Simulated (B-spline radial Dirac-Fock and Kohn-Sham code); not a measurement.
## Np³⁴⁺: eigenvalues, ΔSCF and the reference

System: Np³⁴⁺, [Kr] 4d10 4f13.

The density-functional columns are spherical, spin-unpolarised Dirac-Kohn-Sham results without Breit or QED terms: −ε is minus the orbital energy of the initial state and ΔSCF the difference of two total energies. The reference in the last column comes from relaxed Dirac-Fock hole states (ΔSCF) with Breit and QED corrections and a finite nucleus. All numbers are from a radial finite-basis atomic code, in eV; a selection of levels is shown. For the 1s level of heavy atoms much of the gap between ΔSCF and the reference is the Breit and QED part, -763.8 eV here; for other levels the error of the functional can be larger.

```
level    LDA −ε  LDA ΔSCF  Dirac-Fock
    K  119757.4  120560.8    119798.2
   L1   23343.2   23512.6     23543.8
   L2   22590.8   22808.1     22716.2
   L3   18551.8   18723.2     18720.7
   M1    6697.1    6759.6      6826.8
   M2    6349.0    6415.8      6453.8
   M3    5411.7    5470.8      5518.4
   M4    4852.5    4921.1      4935.3
   M5    4662.7    4728.7      4748.6
   N1    2459.6    2493.6      2534.1
   N2    2300.5    2334.8      2364.7
   N3    2045.3    2077.0      2108.6
   N4    1789.7    1821.8      1838.5
   N5    1741.6    1773.0      1790.5
 N6,7    1399.7    1432.6      1432.2
```

Values without a named source are computed, but for edge energies of neutral atoms, which are taken from tables.
